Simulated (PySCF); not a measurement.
B3LYP has the VWN-RPA correlation part, as in Gaussian. 

The numbers are results of B3LYP-D3(BJ)/def2-TZVP (PySCF 2.14.0), not measurements.

```python
import json, numpy as np
from pyscf import gto, dft
from fastk import lowrank_exchange
atoms = """
C     -1.718952    -0.279312    -0.488802
C     -1.005641     0.685702     0.094466
Si     0.823802     0.639677     0.331824
C      1.799966    -0.745363     0.162672
H     -1.254734    -1.175523    -0.884766
H     -2.795950    -0.212210    -0.595792
H     -1.533217     1.565203     0.456279
H      1.403934     1.943293     0.704431
H      2.872550    -0.696697     0.298857
H      1.408243    -1.724770    -0.079170
"""
def scf(charge, spin, dm0=None):
    mol = gto.M(atom=atoms, basis='def2-tzvp', ecp={}, charge=charge, spin=spin, verbose=4, max_memory=1680)
    mf = dft.KS(mol, xc='b3lyp').density_fit(auxbasis="def2-universal-jkfit")
    mf.disp = 'd3bj'
    mf.grids.level = 3
    mf.conv_tol = 1e-8
    mf.max_cycle = 60
    mf.kernel(dm0)
    if not mf.converged:
        mf = mf.newton().run(mf.mo_coeff, mf.mo_occ).undo_soscf()
    return mf
mf = scf(0, 0)
lowrank_exchange(mf)  # same exchange matrices as the stock routine, built faster for response steps
e, occ = np.ravel(mf.mo_energy), np.ravel(mf.mo_occ)
ev = 27.211386245988
occupied, empty = np.sort(e[occ > 0]) * ev, np.sort(e[occ == 0]) * ev
print("highest occupied levels (eV):", np.round(occupied[-6:], 3))
print("lowest empty levels (eV):", np.round(empty[:6], 3))
res = dict(converged=bool(mf.converged), energy=mf.e_tot, dispersion=float(mf.get_dispersion()) if mf.do_disp() else 0.0, nlc=bool(mf.do_nlc()), nao=mf.mol.nao, cycles=mf.cycles,
           occupied=occupied[-8:].tolist(), empty=empty[:8].tolist(), dipole=mf.dip_moment().tolist(), s2=float(mf.spin_square()[0]),
           mulliken=mf.mulliken_pop(verbose=3)[1].tolist(), meta_lowdin=mf.mulliken_meta(verbose=3)[1].tolist())
mf.grids = dft.gen_grid.Grids(mf.mol).set(level=1).build()  # coarser grid for the response steps
res["stable_to_uks"] = bool(mf.stability(internal=False, external=True, return_status=True)[3])
json.dump(res, open("result.json", "w"))
```

Output (fastk is a local helper that only speeds up exchange builds; the second block of atomic charges is the meta-Löwdin one):

```
nuclear repulsion = 140.294085474443
number of shells = 70
number of NR pGTOs = 249
number of NR cGTOs = 166
basis = def2-tzvp
ecp = {}

******** <class 'pyscf.df.df_jk.DFRKS'> ********
method = DFRKS
initial guess = minao
damping factor = 0
level_shift factor = 0
DIIS = <class 'pyscf.scf.diis.CDIIS'>
diis_start_cycle = 1
diis_space = 8
diis_damp = 0
SCF conv_tol = 1e-08
SCF conv_tol_grad = None
SCF max_cycles = 60
direct_scf = False
XC library pyscf.dft.libxc version 7.1.2
    S. Lehtola, C. Steigemann, M. J. T. Oliveira, and M. A. L. Marques,  SoftwareX 7, 1–5 (2018)
XC functionals = b3lyp
    P. J. Stephens, F. J. Devlin, C. F. Chabalowski, and M. J. Frisch,  J. Phys. Chem. 98, 11623 (1994)
radial grids:
    Treutler-Ahlrichs [JCP 102, 346 (1995); DOI:10.1063/1.469408] (M4) radial grids

becke partition: Becke, JCP 88, 2547 (1988); DOI:10.1063/1.454033
grids dens level: 3
symmetrized grids: False
small_rho_cutoff = 0
Initial guess from minao.
tot grids = 120384
******** <class 'pyscf.df.df.DF'> ********
auxbasis = def2-universal-jkfit
Calc dispersion correction with DFTD3.
Parameters: xc=b3lyp, version=d3bj, atm=False
init E= -407.598249204441
  HOMO = -0.268976752817387  LUMO = -0.126498165331178  gap/eV = 3.87704
cycle= 1 E= -407.341242877741  delta_E= 0.257  |g|= 0.592  |ddm|= 2.35
  HOMO = -0.148423471886858  LUMO = -0.0166331756596954  gap/eV = 3.58620
cycle= 2 E= -407.087805487392  delta_E= 0.253  |g|= 1.01  |ddm|= 1.19
  HOMO = -0.22423329346098  LUMO = -0.0591003523013995  gap/eV = 4.49350
cycle= 3 E= -407.427244287978  delta_E= -0.339  |g|= 0.187  |ddm|= 0.934
  HOMO = -0.218852120294095  LUMO = -0.0707709321638248  gap/eV = 4.02949
cycle= 4 E= -407.438427157879  delta_E= -0.0112  |g|= 0.0554  |ddm|= 0.181
  HOMO = -0.21971625862874  LUMO = -0.0672726855272749  gap/eV = 4.14820
cycle= 5 E= -407.439159833565  delta_E= -0.000733  |g|= 0.0175  |ddm|= 0.0419
  HOMO = -0.21984452127916  LUMO = -0.0664501571495641  gap/eV = 4.17407
cycle= 6 E= -407.439228010848  delta_E= -6.82e-05  |g|= 0.00788  |ddm|= 0.0141
  HOMO = -0.219876029051573  LUMO = -0.0663736342789569  gap/eV = 4.17701
cycle= 7 E= -407.439244903258  delta_E= -1.69e-05  |g|= 0.00159  |ddm|= 0.00596
  HOMO = -0.220069384471532  LUMO = -0.0664023978310269  gap/eV = 4.18149
cycle= 8 E= -407.439245673285  delta_E= -7.7e-07  |g|= 0.000351  |ddm|= 0.00142
  HOMO = -0.220046442253132  LUMO = -0.0663848499163358  gap/eV = 4.18134
cycle= 9 E= -407.439245703655  delta_E= -3.04e-08  |g|= 8.32e-05  |ddm|= 0.000337
  HOMO = -0.220053802781731  LUMO = -0.0663901233962605  gap/eV = 4.18140
cycle= 10 E= -407.43924570531  delta_E= -1.66e-09  |g|= 3.31e-05  |ddm|= 6.39e-05
  HOMO = -0.220057444164034  LUMO = -0.0663875609017168  gap/eV = 4.18157
Extra cycle  E= -407.43924570416  delta_E= 1.15e-09  |g|= 6.92e-05  |ddm|= 8.18e-05
converged SCF energy = -407.43924570416
highest occupied levels (eV): [-11.502 -11.01   -9.61   -9.048  -8.407  -5.988]
lowest empty levels (eV): [-1.806  0.437  0.961  1.203  1.322  2.273]
Calc dispersion correction with DFTD3.
Parameters: xc=b3lyp, version=d3bj, atm=False
Dipole moment(X, Y, Z, Debye): -1.42140,  0.54308, -0.12320
 ** Mulliken atomic charges  **
charge of    0C =     -0.20333
charge of    1C =     -0.24742
charge of    2Si =      0.33136
charge of    3C =     -0.46338
charge of    4H =      0.12298
charge of    5H =      0.12197
charge of    6H =      0.11844
charge of    7H =     -0.03289
charge of    8H =      0.12899
charge of    9H =      0.12328
 ** Mulliken atomic charges  **
charge of    0C =     -0.19491
charge of    1C =     -0.35565
charge of    2Si =      0.61772
charge of    3C =     -0.62393
charge of    4H =      0.12052
charge of    5H =      0.12346
charge of    6H =      0.12647
charge of    7H =     -0.08845
charge of    8H =      0.14079
charge of    9H =      0.13399
tot grids = 36784
rhf_real2complex: lowest eigs of H = [0.11410461 0.19062688 0.20127313]
<class 'pyscf.df.df_jk.DFRKS'> wavefunction is stable in the real -> complex stability analysis
rhf_external: lowest eigs of H = [0.04594076 0.10214288 0.16393248]
<class 'pyscf.df.df_jk.DFRKS'> wavefunction is stable in the RHF/RKS -> UHF/UKS stability analysis
```

Cost: very roughly 40 core-seconds.
